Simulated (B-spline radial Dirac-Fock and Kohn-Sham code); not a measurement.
Photoemission from Bk⁴⁺ at 8220 eV, detector at θ = 30°, φ = 0°

System: Bk⁴⁺ in the configuration [Rn] 5f7. These are calculated numbers from a radial B-spline solver; the model is Dirac-Hartree-Slater photoionisation with a Latter tail; cross sections with all multipoles, angular parameters from the dipole term and its interference with E2. Thresholds are orbital energies of the model. For linearly polarised light dσ/dΩ = σ/(4π) [1 + β P₂(cos θ) + (δ + γ cos²θ) sin θ cos φ], with θ from the polarisation vector and φ the angle between the beam and the projection of the electron momentum on the plane normal to the polarisation. The dipole factor is 1 + βP₂ and the non-dipole term is the rest of the bracket. Open shells are filled statistically over j.

Input of the calculation (task.json; shells as n, l, electrons):

```json
{"items": [{
  "Z": 97,
  "q": 4,
  "cfg": [[1, 0, 2], [2, 0, 2], [2, 1, 6], [3, 0, 2], [3, 1, 6], [3, 2, 10], [4, 0, 2], [4, 1, 6], [4, 2, 10], [4, 3, 14], [5, 0, 2], [5, 1, 6], [5, 2, 10], [5, 3, 7], [6, 0, 2], [6, 1, 6]],
  "A": 247,
  "rrms": 5.8153,
  "do": "xps",
  "hv": [80, 85.0, 117.0, 149.0, 150, 235.0, 286.0, 347.0, 400, 439.0, 467.0, 598.0, 771.0, 800, 1000, 1040.0, 1560.0, 3760.0, 4330.0, 5414.7, 6000, 6730.0, 7160.0, 8220.0, 8790.0, 9560.0, 12000, 12400.0, 12600.0]
}]}
```

Launch: `python xray2_run.py task.json out`

```
subshell  threshold (eV)  σ (kb)     β      γ       δ  dipole factor  non-dipole term  dσ/dΩ (kb/sr)
      3s          6568.8    7.17  1.68   1.28  -0.003          2.052           +0.480           1.44
   3p1/2          6194.9    11.0  1.40   0.36   0.023          1.877           +0.148           1.77
   3p3/2          5013.3    24.9  1.51  -0.07   0.018          1.941           -0.016           3.82
   3d3/2          4411.7    26.0  1.24   0.20   0.110          1.775           +0.131           3.95
   3d5/2          4178.4    33.4  1.24   0.39   0.100          1.778           +0.198           5.25
      4s          1774.0    2.50  1.75   0.24  -0.008          2.096           +0.086          0.434
   4p1/2          1599.4    3.34  1.68   0.02  -0.014          2.051           -0.001          0.545
   4p3/2          1281.2    6.66  1.73   0.00   0.020          2.078           +0.011           1.11
   4d3/2          1000.8    5.36  1.43   0.67   0.094          1.891           +0.298          0.934
   4d5/2           943.0    6.89  1.31   0.79   0.094          1.818           +0.342           1.18
   4f5/2           572.3    1.44  0.94   1.35   0.293          1.588           +0.654          0.257
   4f7/2           556.4    1.73  0.90   1.37   0.302          1.560           +0.665          0.307
      5s           445.4   0.714  1.76   0.11  -0.009          2.103           +0.037          0.121
   5p1/2           373.8   0.879  1.71   0.04  -0.014          2.068           +0.007          0.145
   5p3/2           292.7    1.68  1.76   0.05   0.020          2.099           +0.031          0.285
   5d3/2           186.2    1.12  1.45   0.75   0.089          1.906           +0.326          0.199
   5d5/2           173.9    1.42  1.31   0.85   0.091          1.819           +0.365          0.247
   5f5/2           56.72  0.0944  0.93   1.36   0.286          1.582           +0.654         0.0168
   5f7/2           54.85   0.112  0.89   1.38   0.296          1.553           +0.665         0.0197
      6s           104.2   0.157  1.77   0.08  -0.009          2.104           +0.026         0.0266
   6p1/2           81.60   0.169  1.72   0.04  -0.014          2.072           +0.009         0.0280
   6p3/2           66.65   0.299  1.76   0.07   0.021          2.103           +0.035         0.0509
```
